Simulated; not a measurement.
These are the eigenvalues of the occupied orbitals of an atom or ion with whole-number occupations (eV). Calculated with a radial shooting solver on a logarithmic mesh with Libxc functionals: Dirac Kohn-Sham, PBEsol, spin-unpolarised, spherical densities, finite nucleus; Fermi nuclear charge, rms radius of each element as measured or else 0.836 A^(1/3) + 0.57 fm.

| orbital | eigenvalue |
|---|---|
| 1s1/2 | -173420.6 |
| 2s1/2 | -34612.44 |
| 2p1/2 | -33666.66 |
| 2p3/2 | -24839.34 |
| 3s1/2 | -9170.700 |
| 3p1/2 | -8712.944 |
| 3p3/2 | -6596.937 |
| 3d3/2 | -5877.432 |
| 3d5/2 | -5499.228 |
| 4s1/2 | -2557.810 |
| 4p1/2 | -2336.824 |
| 4p3/2 | -1743.002 |
| 4d3/2 | -1397.221 |
| 4d5/2 | -1297.637 |
| 4f5/2 | -842.6433 |
| 4f7/2 | -813.8089 |
| 5s1/2 | -633.7061 |
| 5p1/2 | -537.2019 |
| 5p3/2 | -372.3097 |
| 5d3/2 | -231.4518 |
| 5d5/2 | -207.6584 |
| 6s1/2 | -104.3744 |
| 6p1/2 | -71.9478 |
| 5f5/2 | -45.3131 |
| 6p3/2 | -41.5327 |
| 5f7/2 | -40.8239 |
| 7s1/2 | -8.3814 |
| 6d3/2 | -7.1258 |
| 6d5/2 | -5.1929 |
| 7p1/2 | -2.9738 |

Which element is it, and in what charge state? The configuration may be excited. Open shells, if any, fill j = l - 1/2 first.

Answer. Z = 108, hassium, charge 0: Hs in [Rn] 5f14 6d6 7s1 7p1. The list shows which subshells hold electrons but not how many an open one holds; the 1s level, -6373.1 hartree, gives Z - s = 112.9 by -(Z - s)^2/2, which with screening and relativity narrows Z to a few neighbours, and the depths of the outer levels then fix element, charge and occupations together.

Run time: the calculation behind this took 0.27 s of wall time on one thread (processor not recorded).
